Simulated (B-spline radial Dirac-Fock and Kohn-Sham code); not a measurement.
X-ray emission lines of Db⁸¹⁺

System: Db⁸¹⁺, [Ar] 3d6 (predicted ground configuration).

The computed values come from a B-spline atomic structure program: relaxed Dirac-Fock hole states (ΔSCF) with Breit and QED corrections and a finite nucleus. A line energy is the difference of two single-hole energies; the list is a selection of electric-dipole transitions between resolved j subshells. The model has no electron correlation.

```
       line  energy (keV)  wavelength (Å)
 Kβ1 (K-M3)       155.433        0.079767
 Kβ3 (K-M2)       153.478        0.080783
 Kα1 (K-L3)       137.562        0.090130
 Kα2 (K-L2)       130.010        0.095365
Lβ3 (L1-M3)        26.388         0.46985
Lβ4 (L1-M2)        24.433         0.50745
 Lη (L2-M1)        23.055         0.53778
 Lℓ (L3-M1)        15.503         0.79974
```
